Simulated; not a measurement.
Molecular dynamics of CH$_{5}$AlBF$_{2}$NSi

Input file:

```yaml
crystal:
  periodic: [false, false, false]
  atoms:
    - { symbol: C, position_ang: [-2.034208, 0.913002, -0.650367] }
    - { symbol: Si, position_ang: [-1.015077, 0.262633, 0.82619] }
    - { symbol: F, position_ang: [-1.326426, 1.264911, 2.117508] }
    - { symbol: F, position_ang: [-1.695046, -1.183113, 1.293615] }
    - { symbol: Al, position_ang: [1.258599, 0.09974, 0.319566] }
    - { symbol: B, position_ang: [3.050002, -0.365905, -0.162231] }
    - { symbol: "N", position_ang: [2.116081, -1.41668, -0.107549] }
    - { symbol: H, position_ang: [-3.095501, 1.049057, -0.382323] }
    - { symbol: H, position_ang: [-1.651605, 1.886172, -1.002088] }
    - { symbol: H, position_ang: [-1.992667, 0.21307, -1.502218] }
    - { symbol: H, position_ang: [4.197785, -0.325449, -0.41861] }
    - { symbol: H, position_ang: [2.265163, -2.452637, -0.297492] }
magnetization:
  spin_polarized: true
basis:
  gaussian: { orbitals: STO-3G }
hamiltonian:
  xc: pbe
  dispersion: d4
md:
  timestep: 0.5
  n_steps: 97
  ensemble: nvt_nose_hoover
  temperature: 700.0
  initial_velocities: maxwell_boltzmann
  seed: 967485
```

Command:

```bash
$ dft run input.yaml --threads 1 --pin off --max-ram 2048MiB --backend cpu --events-out ev --progress --plain --runs-dir out
```

It starts from a relaxed structure.

Output, in part (step lines, the closing report, with atoms numbered from 0):

```
md step     0: t =     0.00 fs  T =   700.0 K  F+E_penalty+E_count = -22886.35034140 eV  E_kin = 0.904820 eV  conserved = -22885.44552141 eV  (29 SCF iters)
[... lines left out ...]
Total energy: -22885.87968546 eV, -841.0405658341 hartree
Atom 0 at    -2.367100     0.991068    -0.463592 Å, force    -1.791376     0.261434    -0.479798 eV/Å
Atom 1 at    -1.042321     0.329229     0.675062 Å, force     0.766243     1.229789     2.210863 eV/Å
Atom 2 at    -1.236156     1.317858     2.114403 Å, force     0.190312    -1.348869    -1.791442 eV/Å
Atom 3 at    -1.361117    -1.218598     1.182174 Å, force    -0.705492    -0.183834     0.116288 eV/Å
Atom 4 at     1.203856     0.081896     0.226854 Å, force     1.478595    -0.288836    -0.380365 eV/Å
Atom 5 at     3.057637    -0.498359     0.121371 Å, force    -0.117083     0.389277    -0.425536 eV/Å
Atom 6 at     2.086372    -1.500240     0.034766 Å, force    -0.755862     0.154126     0.492016 eV/Å
Atom 7 at    -3.120887     0.195757    -0.667019 Å, force     0.192895     0.185323     0.168794 eV/Å
Atom 8 at    -2.910286     1.787815     0.091740 Å, force     0.062283    -0.276804     0.012151 eV/Å
Atom 9 at    -2.179758     1.448056    -1.450674 Å, force     0.823231    -0.218768     0.073894 eV/Å
Atom 10 at     4.233613    -0.562847     0.012778 Å, force    -0.102267     0.151500     0.225832 eV/Å
Atom 11 at     2.227375    -2.554169     0.017236 Å, force    -0.041478    -0.054339    -0.222698 eV/Å
Dipole moment:    -0.362387     0.065670    -0.210825 e Å
```

The steps, from the saved trajectory:

```json
{"time (fs)": "0.0", "T (K)": "700", "potential energy less start (eV)": "0.000", "conserved less start (meV/atom)": "0.00"}
{"time (fs)": "1.5", "T (K)": "665", "potential energy less start (eV)": "0.045", "conserved less start (meV/atom)": "0.02"}
{"time (fs)": "3.0", "T (K)": "579", "potential energy less start (eV)": "0.156", "conserved less start (meV/atom)": "0.05"}
{"time (fs)": "4.5", "T (K)": "484", "potential energy less start (eV)": "0.280", "conserved less start (meV/atom)": "0.08"}
{"time (fs)": "6.0", "T (K)": "420", "potential energy less start (eV)": "0.364", "conserved less start (meV/atom)": "0.09"}
{"time (fs)": "7.5", "T (K)": "401", "potential energy less start (eV)": "0.388", "conserved less start (meV/atom)": "0.08"}
{"time (fs)": "9.0", "T (K)": "412", "potential energy less start (eV)": "0.374", "conserved less start (meV/atom)": "0.06"}
{"time (fs)": "10.5", "T (K)": "427", "potential energy less start (eV)": "0.355", "conserved less start (meV/atom)": "0.05"}
{"time (fs)": "12.0", "T (K)": "433", "potential energy less start (eV)": "0.348", "conserved less start (meV/atom)": "0.05"}
{"time (fs)": "13.5", "T (K)": "430", "potential energy less start (eV)": "0.352", "conserved less start (meV/atom)": "0.06"}
{"time (fs)": "15.0", "T (K)": "435", "potential energy less start (eV)": "0.347", "conserved less start (meV/atom)": "0.07"}
{"time (fs)": "16.5", "T (K)": "460", "potential energy less start (eV)": "0.314", "conserved less start (meV/atom)": "0.07"}
{"time (fs)": "18.0", "T (K)": "504", "potential energy less start (eV)": "0.258", "conserved less start (meV/atom)": "0.05"}
{"time (fs)": "19.5", "T (K)": "548", "potential energy less start (eV)": "0.203", "conserved less start (meV/atom)": "0.04"}
{"time (fs)": "21.0", "T (K)": "572", "potential energy less start (eV)": "0.173", "conserved less start (meV/atom)": "0.02"}
{"time (fs)": "22.5", "T (K)": "557", "potential energy less start (eV)": "0.194", "conserved less start (meV/atom)": "0.02"}
{"time (fs)": "24.0", "T (K)": "493", "potential energy less start (eV)": "0.278", "conserved less start (meV/atom)": "0.04"}
{"time (fs)": "25.5", "T (K)": "405", "potential energy less start (eV)": "0.394", "conserved less start (meV/atom)": "0.06"}
{"time (fs)": "27.0", "T (K)": "328", "potential energy less start (eV)": "0.495", "conserved less start (meV/atom)": "0.08"}
{"time (fs)": "28.5", "T (K)": "283", "potential energy less start (eV)": "0.554", "conserved less start (meV/atom)": "0.09"}
{"time (fs)": "30.0", "T (K)": "280", "potential energy less start (eV)": "0.559", "conserved less start (meV/atom)": "0.09"}
{"time (fs)": "31.5", "T (K)": "316", "potential energy less start (eV)": "0.513", "conserved less start (meV/atom)": "0.07"}
{"time (fs)": "33.0", "T (K)": "367", "potential energy less start (eV)": "0.449", "conserved less start (meV/atom)": "0.04"}
{"time (fs)": "34.5", "T (K)": "403", "potential energy less start (eV)": "0.404", "conserved less start (meV/atom)": "0.04"}
{"time (fs)": "36.0", "T (K)": "423", "potential energy less start (eV)": "0.380", "conserved less start (meV/atom)": "0.05"}
{"time (fs)": "37.5", "T (K)": "432", "potential energy less start (eV)": "0.371", "conserved less start (meV/atom)": "0.04"}
{"time (fs)": "39.0", "T (K)": "426", "potential energy less start (eV)": "0.382", "conserved less start (meV/atom)": "0.05"}
{"time (fs)": "40.5", "T (K)": "410", "potential energy less start (eV)": "0.405", "conserved less start (meV/atom)": "0.07"}
{"time (fs)": "42.0", "T (K)": "403", "potential energy less start (eV)": "0.416", "conserved less start (meV/atom)": "0.06"}
{"time (fs)": "43.5", "T (K)": "401", "potential energy less start (eV)": "0.421", "conserved less start (meV/atom)": "0.05"}
{"time (fs)": "45.0", "T (K)": "394", "potential energy less start (eV)": "0.432", "conserved less start (meV/atom)": "0.05"}
{"time (fs)": "46.5", "T (K)": "388", "potential energy less start (eV)": "0.443", "conserved less start (meV/atom)": "0.05"}
{"time (fs)": "48.0", "T (K)": "377", "potential energy less start (eV)": "0.460", "conserved less start (meV/atom)": "0.04"}
```

All steps were run. The conserved energy stayed within 0.092 meV per atom of its start (net change 0.04 meV per atom), so the integration is sound. The mean temperature of the second half is 46 % below the set value. A run of 0.049 ps of so small a system gives no equilibrium averages. Limits of this set-up: minimal basis.

The same pairs are bonded in the first frame and the last. Pairs count as bonded within 1.25 times the sum of covalent radii (0.12 Å more for H–H).

Last frame:

```xyz
12
Properties=species:S:1:pos:R:3
C -2.367 0.991 -0.464
Si -1.042 0.329 0.675
F -1.236 1.318 2.114
F -1.361 -1.219 1.182
Al 1.204 0.082 0.227
B 3.058 -0.498 0.121
N 2.086 -1.500 0.035
H -3.121 0.196 -0.667
H -2.910 1.788 0.092
H -2.180 1.448 -1.451
H 4.234 -0.563 0.013
H 2.227 -2.554 0.017
```

The run took 9.5 min on 1 thread of Intel(R) Xeon(R) Platinum 8259CL CPU @ 2.50GHz (Skylake/Cascade Lake) (shared host), peak memory 0.15 GiB.
